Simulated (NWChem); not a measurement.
System: CH3BO; SMILES of its parts B.[O+]#[C-]

```xyz
6

B      0.0000     0.0000    -1.3336
H     -0.2590    -1.1520    -1.6412
H     -0.8682     0.8003    -1.6412
H      1.1272     0.3518    -1.6412
O      0.0000     0.0000     1.3175
C      0.0000     0.0000     0.1856
```
Atoms are numbered in this order, from 1.

Geometry: optimised at PBE0/def2-SVP.

 Unshifted, non-relativistic core excitations; the lowest 4 roots alone, so stronger bands may lie above.

Question: List the first C K-edge excitations from B3LYP/def2-TZVP, restricted-window TDA (NWChem).

Answer: 
```
state  energy (eV)  dipole oscillator strength           leading excitation (squared amplitude)
-----  -----------  --------------------------  -----------------------------------------------
S1           276.8                      0.0664    1s of atom 6 or its equivalents → LUMO (0.83)
S2           276.8                      0.0664  1s of atom 6 or its equivalents → LUMO+1 (0.83)
S3           280.7                      0.0010  1s of atom 6 or its equivalents → LUMO+2 (0.98)
S4           282.9                      0.0025  1s of atom 6 or its equivalents → LUMO+3 (0.97)
```
